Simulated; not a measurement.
Harmonic frequencies (cm⁻¹) at PBE0-D4/def2-TZVP from the program: 33, 33, 412, 412, 511, 1116, 1136, 1137, 1450, 1480, 1480, 2291, 3043, 3118, 3118.

**Question.** Which molecule is it?
A. `N#CC[SeH]`
B. `NC#C[SeH]`
C. `CN=C=[Se]`
D. `[SH][SnH2][SeH]`

**Answer.** C.

Wall times of runs on species here: PBE0-D4/def2-TZVP vibrational analysis (4 runs), 81 s to 1.9 min each. They ran on 2 to 4 threads of various AMD EPYC and Arm Neoverse processors (where recorded). Some shared hosts; development build.
